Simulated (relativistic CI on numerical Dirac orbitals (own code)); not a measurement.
Bk XLIV: computed level list

Computed by Dirac-Coulomb-Breit CI, KLI orbitals optimised for each configuration, model QED, unscaled Slater integrals (own radial code, finite nucleus).

Configurations in the expansion (outside the closed core [Ar] 3d10 4d10): 4s2 4p6 4f8, 4s2 4p6 4f7 5s, 4s2 4p5 4f9, 4s 4p6 4f9, 4p6 4f9 5s. Levels of other configurations are missing.

```
No.  Configuration  Term   J   E (eV)   %  Next component (%)  Lifetime (s)
 41    4s2 4p6 4f8    5L   8  34.7807  44               22 3K      2.67e-05
 42    4s2 4p6 4f8    5D   3  35.5672  17               16 3F      1.00e-05
 43    4s2 4p6 4f8    5I   4  35.7728  25               19 5G      1.05e-05
 44    4s2 4p6 4f8    3D   1  36.0881  70                9 5D      7.26e-05
 45    4s2 4p6 4f8    3G   4  36.4483  22               17 3H      2.18e-05
 46    4s2 4p6 4f8    5H   6  36.8727  28               18 5I      1.90e-05
 47    4s2 4p6 4f8    5I   5  37.1854  21               19 5G      1.18e-05
 48    4s2 4p6 4f8    3O  12  37.1874  67               33 1Q      8.10e+00
 49    4s2 4p6 4f8    3N  11  37.3858  52               48 3O      8.72e-05
 50    4s2 4p6 4f8    1L   8  38.2680  26               26 3M      1.80e-05
 51    4s2 4p6 4f8    5K   9  38.4331  41               27 3N      1.75e-05
 52    4s2 4p6 4f8    5H   3  38.6987  38               20 5G      1.64e-05
 53    4s2 4p6 4f8    3F   2  38.8575  34               27 3D      7.22e-05
 54    4s2 4p6 4f8    5G   6  38.8691  20               15 5K      1.53e-05
 55    4s2 4p6 4f8    1G   4  39.1133  21               19 3H      2.54e-05
 56    4s2 4p6 4f8    5I   7  39.1235  37               23 3K      2.22e-05
 57    4s2 4p6 4f8    3G   3  39.4581  23               19 3F      3.77e-05
 58    4s2 4p6 4f8    5G   2  39.5718  33               21 3P      1.37e-05
 59    4s2 4p6 4f8    3G   4  39.7631  35               15 5G      2.93e-05
 60    4s2 4p6 4f8    5I   5  39.9118  25               24 3H      1.62e-05
 61    4s2 4p6 4f8    5P   1  40.0562  37               30 5D      1.33e-05
 62    4s2 4p6 4f8    3M  10  40.3082  70               21 3N      1.15e-04
 63    4s2 4p6 4f8    3H   5  40.7723  26               24 3I      3.40e-05
 64    4s2 4p6 4f8    5P   3  41.3403  24               17 3D      2.43e-05
 65    4s2 4p6 4f8    5H   4  41.4770  28               24 5G      1.07e-05
 66    4s2 4p6 4f8    5H   7  41.5673  32               23 5K      2.22e-05
 67    4s2 4p6 4f8    3K   8  41.9475  46               33 3L      5.42e-05
 68    4s2 4p6 4f8    5F   2  42.0180  26               21 5D      1.40e-05
 69    4s2 4p6 4f8    3P   1  42.0418  31               28 5D      1.29e-05
 70    4s2 4p6 4f8    3H   6  42.2892  19               16 3K      2.31e-05
```

Energies count from the lowest computed level; lifetimes are radiative, by E1, M1, E2, M2 decay to levels of this space only.

The mean weight of the leading LS term, summed over parents, in these 30 levels is 34 %, and that of the leading jj configuration (from the same eigenvectors) 81 %, so jj coupling describes them better and the LS labels are nominal.

At this charge energies of transitions that change n are usually good to better than 1 %, and those within a shell (Δn = 0) to a few per cent.

LS names give the leading component of a level, which can be under half, so a name can repeat, a term be missing and a line seem to break the LS rules.

The run behind this took 2.2 s on one thread (processor not recorded).
